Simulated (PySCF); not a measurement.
Cards and structures have been mixed up. Pair them.

Structures:
1. `O` (H2O)
2. `Fc1ccccc1Cl` (C6H4ClF)
3. `Cc1ccsc1` (C5H6S)
4. `CCCCCl` (C4H9Cl)
5. `C=CS(=O)(=O)C=C` (C4H6O2S)

Card P (geometry GFN2-xTB):
- Rotational constants A, B, C: 3.662, 1.817, 1.653 GHz
- Isotropic shieldings of nuclei other than C and H, by class (GIAO PBE0/pcSseg-1): 153 (2 O), 218 (1 S) ppm
- Dipole moment (PBE0/pcSseg-1): 4.63 D
- HOMO energy (PBE0/pcSseg-1): -8.34 eV
- Point group: C2
- 13C chemical shifts (computed TMS as zero) by class (GIAO PBE0/pcSseg-1): 150.1 (2 C), 135.6 (2 C) ppm

Card Q (geometry GFN2-xTB):
- Rotational constants A, B, C: 871.841, 420.472, 283.666 GHz
- HOMO energy (B3LYP/ANO-RCC-VDZP): -8.70 eV
- Dipole moment (B3LYP/ANO-RCC-VDZP): 1.84 D
- Point group: C2v

Card R (geometry GFN2-xTB):
* Rotational constants A, B, C: 7.063, 2.474, 1.853 GHz
* Dipole moment (PBE0/pcSseg-1): 0.95 D
* HOMO energy (PBE0/pcSseg-1): -6.74 eV
* Isotropic shieldings of nuclei other than C and H, by class (GIAO PBE0/pcSseg-1): 287 (1 S) ppm

Card S (geometry GFN2-xTB):
* Rotational constants A, B, C: 16.834, 1.337, 1.278 GHz
* HOMO energy (PBE0/pcSseg-1): -8.26 eV
* Dipole moment (PBE0/pcSseg-1): 2.34 D
* Point group: Cs

Card T (geometry GFN2-xTB):
* Rotational constants A, B, C: 2.920, 1.558, 1.016 GHz
* HOMO energy (PBE0/pcSseg-1): -7.36 eV
* 13C chemical shifts (computed TMS as zero) by class (GIAO PBE0/pcSseg-1): 168.8 (1 C), 137.5 (1 C), 133.4 (1 C), 133.2 (1 C), 129.6 (1 C), 122.8 (1 C) ppm
* Dipole moment (PBE0/pcSseg-1): 2.62 D
* Isotropic shieldings of nuclei other than C and H, by class (GIAO PBE0/pcSseg-1): 287 (1 F), 757 (1 Cl) ppm

All species are isolated and taken at one optimised geometry, non-relativistic unless stated; the electronic structure was computed with PySCF and density fitting. NMR classes are plain means over equivalent atoms (diastereotopic ones count apart unless rotation or inversion swaps them), as if these changed places fast.

Problem. Which card belongs to which structure?

Solution. P = 5, Q = 1, R = 3, S = 4, T = 2. What ties each card to its structure:
- 1 (card Q), H2O, monoisotopic mass 18.0 u, 1 heavy atom: point group C2v; an asymmetric top with C = 283.666 GHz, the highest such constant on the cards; dipole 1.84 D.
- 2 (card T), C6H4ClF, monoisotopic mass 130.0 u, 8 heavy atoms: 6 C in 6 classes; the least shielded carbon (168.8 ppm) is an aromatic C–F carbon; an asymmetric top with C = 1.016 GHz, the lowest such constant on the cards; dipole 2.62 D.
- 3 (card R), C5H6S, monoisotopic mass 98.0 u, 6 heavy atoms: an asymmetric top with C = 1.853 GHz; dipole 0.95 D.
- 4 (card S), C4H9Cl, monoisotopic mass 92.0 u, 5 heavy atoms: an asymmetric top with C = 1.278 GHz; dipole 2.34 D.
- 5 (card P), C4H6O2S, monoisotopic mass 118.0 u, 7 heavy atoms: 4 C in 2 classes; point group C2; the least shielded carbon (150.1 ppm) is an alkene CH carbon; an asymmetric top with C = 1.653 GHz; dipole 4.63 D.

Wall-clock times: B3LYP/ANO-RCC-VDZP NMR shielding (3 atoms), 0.3 s; PBE0/pcSseg-1 NMR shielding (4 runs, 12 to 14 atoms), 8.5 to 21 s each. They ran on one thread of Intel Xeon at 2.3 GHz (where recorded). The times give a sense of scale, and aren't a controlled comparison. Some hosts were shared, so the times are rough.
